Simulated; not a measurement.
Reactions of C₂H₅BClF, SMILES `BC(F)CCl`.

Gas-phase electronic energies from the program, PBE0-D4/def2-TZVP geometries. CCSD(T)/CBS adds triple-zeta CCSD(T) − MP2 to the extrapolated MP2 energy (def2 sets, frozen cores). This one scheme is used for every species. DFT in def2-TZVPP. For Ge outer-core shells are correlated without core-valence functions, which leaves a few kJ/mol of doubt a bond. Scalar relativity is left out up to krypton. Each species was taken in one conformer, which may not be the lowest.

```
                                                     reaction  B2PLYP (kcal/mol)  ωB97X-V (kcal/mol)  CCSD(T)/CBS(def2) (kcal/mol)
              `BC(F)CCl` + `COC(C)F` → `BOC(C)F` + `CC(F)CCl`              -49.4               -48.1                         -49.9
          `BC(F)CCl` + `CCN[SiH3]` → `BN([SiH3])CC` + `FCCCl`              -37.2               -36.0                         -37.7
                 `BC(F)CCl` + GeH₄ → `F[CH]([GeH3])CCl` + BH₃                7.4                 7.6                           6.1
       `BC(F)CCl` + `C[NH][GeH3]` → `B[N](C)[GeH3]` + `FCCCl`              -40.5               -38.7                         -40.3
                          `BC(F)CCl` + H–F → `BC(F)F` + `CCl`                6.9                 6.7                          10.5
                      `BC(F)CCl` + `CCF` → `BC(C)F` + `FCCCl`               -0.5                -0.4                          -0.5
                    `BC(F)CCl` + `O=CO` → `BC(F)OC=O` + `CCl`                7.8                 7.8                           8.8
      `BC(F)CCl` + `S[CH2][GeH3]` → `BS[CH2][GeH3]` + `FCCCl`              -28.5               -27.1                         -28.4
                `BC(F)CCl` + `C=C(N)O` → `BOC(=C)N` + `FCCCl`              -33.3               -30.9                         -32.5
`BC(F)CCl` + `F[CH](F)[GeH3]` → `BC(F)F` + `F[CH]([GeH3])CCl`                1.2                 1.3                           0.6
```

Largest T1 diagnostic: 0.016, for `O=CO`.

Wall-clock times of runs on species here (2 to 15 atoms): PBE0-D4/def2-TZVPP single point (24 runs), 0.15 to 10 s each on 2 to 4 threads; wB97X-V/def2-TZVPP single point (24 runs), 0.4 to 18 s each on 2 to 4 threads; PBE0-D4/def2-TZVP vibrational analysis (17 runs), 1.2 s to 7.2 min each on 2 to 4 threads, plus one NVIDIA H100 GPU for one of the runs; CCSD(T)/def2-TZVPP single point (24 runs), 0.25 s to 24 min each on 2 to 4 threads, plus one NVIDIA H100 GPU for 3 of the runs. They ran on various AMD EPYC, Arm Neoverse and Intel Xeon processors (where recorded). Some hosts and some GPUs were shared with other jobs. The program was a development build.
